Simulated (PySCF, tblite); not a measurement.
Isomers of C7H12N2, one GFN2-xTB conformer each. Single-point energies are computed at PBE0/pcSseg-1 (PySCF, gas phase, no added dispersion term), electronic only.

Problem. Rank them by PBE0/pcSseg-1 energy, lowest first (kJ/mol).
A. `[CH2:1]=[CH:2][N:3]1[CH2:4][CH2:5][CH2:6][N:7]1[CH:8]=[CH2:9]` with C1–C2–N3–C4 -25°, C6–N7–C8–C9 146°, C2–N3–C4–C5 -143°, N3–C4–C5–C6 21°, C4–C5–C6–N7 -35°, C5–C6–N7–C8 -96°
B. `[CH3:1][CH:2]([CH3:3])/[N:4]=[CH:5]/[C:6]#[C:7][CH2:8][NH2:9]` with C1–C2–N4–C5 122°, C7–C8–N9–H 59° and -59°
C. `[H]/[N:1]=[CH:2]\[C@:3]1([CH2:4][NH2:5])[CH2:6][C:7]12[CH2:8][CH2:9]2` with N1–C2–C3–C4 -12°, C2–C3–C4–N5 58°, C3–C4–N5–H 178° and 59°
D. `[CH3:1][CH:2]([CH3:3])[c:4]1[cH:5][n:6]([CH3:7])[cH:8][n:9]1` with C1–C2–C4–C5 119°
E. `[CH:1]#[C:2][CH2:3][NH:4]/[N:5]=[C:6](/[CH3:7])[CH2:8][CH3:9]` with C2–C3–N4–N5 -91°, C3–N4–N5–C6 158°, N5–C6–C8–C9 -83°
F. `[CH2:1]=[CH:2][CH2:3][N:4]1[CH2:5][C@@H:6]([CH3:7])[CH:8]=[N:9]1` with C1–C2–C3–N4 124°, C2–C3–N4–C5 -62°
G. `[CH3:1][CH2:2][CH2:3][CH2:4][n:5]1[cH:6][cH:7][cH:8][n:9]1` with C1–C2–C3–C4 -177°, C2–C3–C4–N5 67°, C3–C4–N5–C6 80°

Solution. D (0.0), G (50.4), F (196.2), C (242.9), A (244.0), B (254.0), E (325.0).

As drawn, the lowest has an aromatic ring, which the highest lacks; the highest has a C≡C bond, a C=N bond and an N–N linkage, which the lowest lacks. Neighbours about 10 kJ/mol apart or less ([H]/N=C\[C@]1(CN)CC12CC2 and C=CN1CCCN1C=C; C=CN1CCCN1C=C and CC(C)/N=C/C#CCN) can change places with a better method, another conformer or zero-point energy. GFN2-xTB itself gives, in the same order: 0.0, 57.0, 192.3, 303.1, 219.6, 305.1, 329.1. Both levels put the same isomer lowest; measured from each level's own lowest isomer, the values differ by up to 60.2 kJ/mol ([H]/N=C\[C@]1(CN)CC12CC2: 303.1 against 242.9).

Problem. Which frontier levels, dipoles and rotational constants go with these structures?

Solution. 
| SMILES | HOMO (eV, PBE0/pcSseg-1) | LUMO (eV) | dipole (D) | A, B, C (MHz) |
| --- | --- | --- | --- | --- |
| CC(C)c1cn(C)cn1 | -6.29 | 0.76 | 3.95 | 4087, 943.8, 921.2 |
| CCCCn1cccn1 | -7.06 | 0.54 | 2.17 | 3323, 951.6, 884.9 |
| C=CCN1C[C@@H](C)C=N1 | -5.73 | 0.11 | 2.13 | 2878, 1107, 948.4 |
| [H]/N=C\[C@]1(CN)CC12CC2 | -6.47 | 0.38 | 4.12 | 2302, 1345, 1160 |
| C=CN1CCCN1C=C | -5.55 | 0.92 | 2.60 | 2124, 1604, 1100 |
| CC(C)/N=C/C#CCN | -7.08 | -1.01 | 1.35 | 4323, 513.4, 503.9 |
| C#CCN/N=C(/C)CC | -6.09 | 0.47 | 1.81 | 2435, 928.5, 798.7 |

Problem. What happens when harmonic zero-point energies from GFN2-xTB frequencies are added?

Solution. 
| SMILES | ZPE (kJ/mol) | electronic (kJ/mol) | with ZPE (kJ/mol) |
| --- | --- | --- | --- |
| CC(C)c1cn(C)cn1 | 471.8 | 0.0 | 0.0 |
| CCCCn1cccn1 | 475.8 | 50.4 | 54.4 |
| C=CCN1C[C@@H](C)C=N1 | 468.2 | 196.2 | 192.7 |
| [H]/N=C\[C@]1(CN)CC12CC2 | 469.7 | 242.9 | 240.8 |
| C=CN1CCCN1C=C | 468.1 | 244.0 | 240.4 |
| CC(C)/N=C/C#CCN | 461.7 | 254.0 | 243.9 |
| C#CCN/N=C(/C)CC | 460.8 | 325.0 | 314.0 |

The zero-point energies span 15.0 kJ/mol. The lowest isomer stays, but the order above it changes.

Wall time of the runs with 21 atoms in the input, where recorded: PBE0/pcSseg-1 NMR shielding in PySCF (7 runs), 37 s to 2.5 min each. They ran on one thread of various Arm Neoverse and Intel Xeon processors (where recorded). Each time covers all that its run computed. Some hosts were shared with other jobs.
